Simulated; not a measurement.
Cl$_{2}$Pb (SMILES [Cl][Pb][Cl]), singlet, geometry from GFN2-xTB (such geometries of metal compounds can be far from the true shape) (core potentials on Pb), atoms displaced at random by about 0.02 Å a coordinate.

Here is a job for the program.
Input:
```yaml
crystal:
  periodic: [false, false, false]
  atoms:
    - {symbol: Pb, position_ang: [0.02193179, -0.02210002, 0.45961166]}
    - {symbol: Cl, position_ang: [1.26122170, 1.50612436, -1.09979326]}
    - {symbol: Cl, position_ang: [-1.27391929, -1.41421705, -1.12533880]}
basis:
  gaussian:
    orbitals: def2-SV_P_.json
hamiltonian:
  xc: pbe0
relax: {}
```
The basis file holds def2-SV(P) in the JSON format of the Basis Set Exchange.

**Question.** What does this run give for the number of basis functions, total energy at the end of the optimisation, Mulliken (on the basis functions themselves) charges in atom order?

**Answer.** 
```yaml
number_of_basis_functions: 62
total_energy_at_the_end_of_the_optimisation: -1112.7891 Eh
Mulliken (on the basis functions themselves) charges in atom order: Pb1 0.72, Cl2 -0.36, Cl3 -0.36
```
